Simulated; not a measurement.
Reaction (isomerisation): `[OH][Al]1[CH2][CH2]1` → `[CH3][AlH][CH]=O`

Program: an electronic-structure code. Geometries: PBE0-D4/def2-TZVP. ΔE: electronic, gas phase. CCSD(T)/CBS is the MP2 limit (def2-TZVPP, def2-QZVPP) plus CCSD(T) − MP2 in def2-TZVPP, frozen cores. DFT in def2-TZVPP. Each species was taken in one conformer, which may not be the lowest.

`[OH][Al]1[CH2][CH2]1`:

Z-matrix (Å, degrees):
```
C
Al 1 1.886
C 1 1.619 2 64.8
H 1 1.089 2 123.0 3 -103.0
H 1 1.089 2 123.1 3 103.0
O 2 1.687 1 153.1 3 -180.0
H 3 1.089 1 113.7 2 116.8
H 3 1.089 1 113.8 2 -116.9
H 6 0.956 2 123.8 1 180.0
```

`[CH3][AlH][CH]=O`:

```xyz
9

C    -1.028    0.654    0.896
Al    0.579    0.516   -0.184
C     0.940   -1.281   -1.064
O     0.108   -2.154   -0.936
H    -0.779    0.847    1.945
H    -1.617   -0.265    0.851
H    -1.659    1.487    0.571
H     1.601    1.715   -0.414
H     1.856   -1.520   -1.665
```

| level | ΔE (eV) |
| --- | --- |
| PBE-D4 | 0.82 |
| ωB97X-V | 0.80 |
| LC-ωPBE | 0.94 |
| MP2/def2-SVP | 0.71 |
| MP2/def2-TZVPP | 1.04 |
| HF/def2-QZVPP | 0.51 |
| MP2/CBS(def2) | 1.09 |
| CCSD/CBS(def2) | 0.90 |

Problem. What does CCSD(T)/CBS give? (Best estimate.)

Solution. Computed: +0.91 eV. The listed levels differ from it by -0.09, -0.11, 0.03, -0.20, 0.13, -0.40, 0.18, -0.01 eV.

Largest T1 diagnostic among the species: 0.014.

From r2SCAN to r2SCAN0 (25 % exact exchange), in def2-TZVPP and without D4, ΔE moves by +0.06 eV. At CCSD(T), def2-SVP lies −0.36 eV from the extrapolated value and def2-TZVPP −0.05 eV. In def2-TZVPP, CCSD(T) changes the Hartree–Fock value by +0.34 eV (the triples alone add +0.01 eV) and MP2 changes it by +0.52 eV.

CCSD(T)/CBS has its own doubt, a few kJ/mol and more with outer-core shells, so smaller differences from it don't rank the levels.

Wall times of runs on species here (9 atoms): PBE-D4/def2-TZVPP single point (2 runs), 1.2 to 2.8 s each; LC-wPBE/def2-TZVPP single point (2 runs), 1.3 to 2.8 s each; PBE0-D4/def2-TZVPP single point (2 runs), 1.3 to 2.9 s each; MP2/def2-QZVPP single point (2 runs), 8 to 20 s each; PBE0-D4/def2-TZVP relaxation (2 runs), 12 to 34 s each; PBE0-D4/def2-TZVP vibrational analysis (2 runs), 52 s to 2.2 min each. They ran on 2 threads of AMD EPYC 9R45 or Arm Neoverse V1. The hosts were shared, and the program was a development build.
